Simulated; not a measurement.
The numbers below are computed, except where a source is named.
Neutral mendelevium, configuration [Rn] 5f13 7s2 (the NIST ground configuration).

Level of theory: scalar-relativistic Kohn-Sham, PBE, spin-unpolarised, spherical densities, point nucleus (a radial shooting solver on a logarithmic mesh with Libxc functionals).

Energy parts (hartree):
total: -35654.0055
kinetic: 44093.9113
electron-nucleus: -92273.7155
Hartree: 13087.3087
exchange-correlation: -561.5101

Orbitals (lengths in bohr, moments of r in powers of bohr; r(max) is where P^2 peaks):
[
 {"orbital": "1s", "occ.": "2", "eigenvalue (hartree)": "-5390.859", "r(max)": "0.006740", "<r^4>": "1.158e-07"},
 {"orbital": "2s", "occ.": "2", "eigenvalue (hartree)": "-1045.896", "r(max)": "0.04142", "<r^4>": "0.00001511"},
 {"orbital": "2p", "occ.": "6", "eigenvalue (hartree)": "-834.0036", "r(max)": "0.03660", "<r^4>": "0.00001547"},
 {"orbital": "3s", "occ.": "2", "eigenvalue (hartree)": "-271.5765", "r(max)": "0.1182", "<r^4>": "0.0005323"},
 {"orbital": "3p", "occ.": "6", "eigenvalue (hartree)": "-214.0740", "r(max)": "0.1237", "<r^4>": "0.0006938"},
 {"orbital": "3d", "occ.": "10", "eigenvalue (hartree)": "-171.8211", "r(max)": "0.1016", "<r^4>": "0.0005441"},
 {"orbital": "4s", "occ.": "2", "eigenvalue (hartree)": "-72.72853", "r(max)": "0.2622", "<r^4>": "0.01028"},
 {"orbital": "4p", "occ.": "6", "eigenvalue (hartree)": "-54.05562", "r(max)": "0.2855", "<r^4>": "0.01517"},
 {"orbital": "4d", "occ.": "10", "eigenvalue (hartree)": "-37.95275", "r(max)": "0.2879", "<r^4>": "0.01860"},
 {"orbital": "4f", "occ.": "14", "eigenvalue (hartree)": "-21.77234", "r(max)": "0.2458", "<r^4>": "0.01866"},
 {"orbital": "5s", "occ.": "2", "eigenvalue (hartree)": "-16.73183", "r(max)": "0.5324", "<r^4>": "0.1655"},
 {"orbital": "5p", "occ.": "6", "eigenvalue (hartree)": "-10.73703", "r(max)": "0.5982", "<r^4>": "0.2856"},
 {"orbital": "5d", "occ.": "10", "eigenvalue (hartree)": "-5.19999", "r(max)": "0.6660", "<r^4>": "0.5488"},
 {"orbital": "5f", "occ.": "13", "eigenvalue (hartree)": "-0.19793", "r(max)": "0.8040", "<r^4>": "5.794"},
 {"orbital": "6s", "occ.": "2", "eigenvalue (hartree)": "-2.27892", "r(max)": "1.116", "<r^4>": "4.118"},
 {"orbital": "6p", "occ.": "6", "eigenvalue (hartree)": "-0.92818", "r(max)": "1.374", "<r^4>": "12.72"},
 {"orbital": "7s", "occ.": "2", "eigenvalue (hartree)": "-0.15017", "r(max)": "3.150", "<r^4>": "448.8"}
]

The highest occupied level is 7s at -4.086 eV. Summed over all electrons, <r^2> = 86.21 bohr^2, which gives a Langevin (diamagnetic) susceptibility term of -68.3 x 10^-6 cm^3/mol. The density falls to 0.001 e/bohr^3 at r = 4.98 bohr.

Cost: the calculation behind this took 0.23 s (wall time) on one thread (processor not recorded).
